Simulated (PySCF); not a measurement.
CH₆S₂Si. Atoms are numbered in the order given.

```xyz
10

Si    -0.2601    -0.2013     0.4945
C     -1.9700    -0.7186    -0.0689
S      1.3282    -1.2416    -0.5476
S     -0.0794     1.8903     0.0080
H     -0.0885    -0.4568     1.9533
H     -2.0881    -0.5421    -1.1491
H     -2.7478    -0.1535     0.4699
H     -2.1241    -1.7923     0.1234
H      1.3289    -2.3039     0.2932
H      1.2005     1.9984     0.4342
```
Charge 0, spin multiplicity 1.

Coordinates come from a B3LYP-D3(BJ)/def2-SVP optimisation. The values are those of a single conformer.

All values below come from B3LYP/def2-TZVP (PySCF).

ESP charges are fitted to the potential on shells at 1.4 to 2.0 van der Waals radii. Atomic charges (e):

```json
[
 {"atom": "Si1", "Mulliken": "0.42", "IAO": "0.84", "Löwdin": "-0.23", "meta-Löwdin": "0.72", "ESP fit": "0.46"},
 {"atom": "C2", "Mulliken": "-0.43", "IAO": "?", "Löwdin": "-0.47", "meta-Löwdin": "-0.59", "ESP fit": "-0.44"},
 {"atom": "S3", "Mulliken": "-0.30", "IAO": "-0.32", "Löwdin": "0.11", "meta-Löwdin": "-0.31", "ESP fit": "-0.35"},
 {"atom": "S4", "Mulliken": "-0.31", "IAO": "-0.32", "Löwdin": "0.13", "meta-Löwdin": "-0.30", "ESP fit": "-0.28"},
 {"atom": "H5", "Mulliken": "-0.05", "IAO": "?", "Löwdin": "-0.04", "meta-Löwdin": "-0.12", "ESP fit": "-0.13"},
 {"atom": "H6", "Mulliken": "0.13", "IAO": "0.16", "Löwdin": "0.13", "meta-Löwdin": "0.13", "ESP fit": "0.14"},
 {"atom": "H7", "Mulliken": "0.13", "IAO": "0.16", "Löwdin": "0.13", "meta-Löwdin": "0.13", "ESP fit": "0.14"},
 {"atom": "H8", "Mulliken": "0.12", "IAO": "0.16", "Löwdin": "0.13", "meta-Löwdin": "0.13", "ESP fit": "0.11"},
 {"atom": "H9", "Mulliken": "0.14", "IAO": "?", "Löwdin": "0.05", "meta-Löwdin": "0.10", "ESP fit": "0.19"},
 {"atom": "H10", "Mulliken": "0.15", "IAO": "?", "Löwdin": "0.05", "meta-Löwdin": "0.11", "ESP fit": "0.16"}
]
```

Task: What belongs in the gaps? (An estimate is asked for; the answer gives what the named calculation found.)

Result: 
- C2, IAO: -0.73
- H5, IAO: -0.15
- H9, IAO: 0.09
- H10, IAO: 0.10

Task: Give the Mayer and Wiberg (Löwdin basis) orders of the bonds. (An estimate is asked for; the answer gives what the named calculation found.)

Result: 
```csv
bond,Mayer,Wiberg
Si1–C2,0.97,1.25
Si1–S3,1.14,1.59
Si1–S4,1.14,1.61
Si1–H5,0.92,0.91
C2–H6,0.95,0.90
C2–H7,0.94,0.90
C2–H8,0.95,0.90
S3–H9,0.94,1.01
S4–H10,0.94,1.01
```
